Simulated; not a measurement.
Reactions of `I[CH2][Al]1[CH2][CH2]1`.

Calculated with an electronic-structure code (gas phase, PBE0-D4/def2-TZVP geometries, no zero-point term in ΔE). CBS: MP2 limit from def2 TZ/QZ plus the TZ coupled-cluster correction, frozen cores. This one scheme is used for every species, atoms too. DFT in def2-TZVPP. B3LYP here is the variant with VWN-RPA as its local correlation; programs differ in this. Open shells (•) are unrestricted, without spin–orbit coupling. Spin–orbit coupling would lower the free atoms: a little for Al, C; strongly for I. def2 core potentials past Kr. Bonds to Br, I are less sure, by a few kJ/mol each and by 10 to 20 or more in all where they break to atoms, as the def2 sets lack core-valence functions. Scalar relativity is left out up to krypton. One conformer a species, not always the lowest. Close contacts that the SMILES don't draw, and that count in the energies: Al···I 2.87 Å in `I[CH2][Al]1[CH2][CH2]1`.

```csv
reaction,PBE-D4 (kcal/mol),HF/CBS(def2) (kcal/mol),B3LYP-D4 (kcal/mol)
`I[CH2][Al]1[CH2][CH2]1` + HBr → `BrCI` + `[CH2]1[CH2][AlH]1`,19.6,17.6,18.7
`I[CH2][Al]1[CH2][CH2]1` + HBr → `[Br][Al]1[CH2][CH2]1` + `CI`,-32.6,-41.7,-35.1
`I[CH2][Al]1[CH2][CH2]1` + H₂ → `[CH3][Al]1[CH2][CH2]1` + HI,-12.3,-21.1,-14.4
`I[CH2][Al]1[CH2][CH2]1` → Al• + 3 C• + 6 H• + I•,930.9,659.9,906.1
`I[CH2][Al]1[CH2][CH2]1` + H₂ → `[CH2]1[CH2][AlH]1` + `CI`,-0.4,-10.7,-2.8
`I[CH2][Al]1[CH2][CH2]1` + H₂O → `[OH][Al]1[CH2][CH2]1` + `CI`,-24.3,-33.5,-28.3
`I[CH2][Al]1[CH2][CH2]1` + HI → `[I][Al]1[CH2][CH2]1` + `CI`,-31.7,-39.3,-33.2
`I[CH2][Al]1[CH2][CH2]1` → `[I][Al]1[CH2][CH2]1` + `[CH2]` (triplet),73.0,28.8,68.3
`I[CH2][Al]1[CH2][CH2]1` + HCl → `[Cl][Al]1[CH2][CH2]1` + `CI`,-32.1,-41.3,-35.0
`I[CH2][Al]1[CH2][CH2]1` + NH₃ → `[NH2][Al]1[CH2][CH2]1` + `CI`,-15.0,-22.9,-18.3
```

Task: Give the CCSD(T)/CBS values in the same order. (An estimate is asked.)

Result: The calculation gave: 20.9, -34.0, -11.6, 912.3, -0.5, -25.6, -33.4, 70.5, -33.3, -16.3 kcal/mol.

Largest T1 diagnostic: 0.018, for Al•.

Wall times of runs on species here (2 to 11 atoms): PBE-D4/def2-TZVPP single point (17 runs), 0.1 to 4.4 s each; PBE0-D4/def2-TZVPP single point (17 runs), 0.05 to 4.4 s each; B3LYP-D4/def2-TZVPP single point (17 runs), 0.1 to 7 s each; PBE0-D4/def2-TZVP relaxation (17 runs), 0.15 to 38 s each; CCSD(T)/def2-TZVPP single point (17 runs), 0.1 s to 8 min each; PBE0-D4/def2-TZVP vibrational analysis (16 runs), 0.15 s to 3.5 min each. They ran on 2 to 4 threads of various AMD EPYC, Arm Neoverse and Intel Xeon processors (where recorded). Some hosts were shared, and the program was a development build.
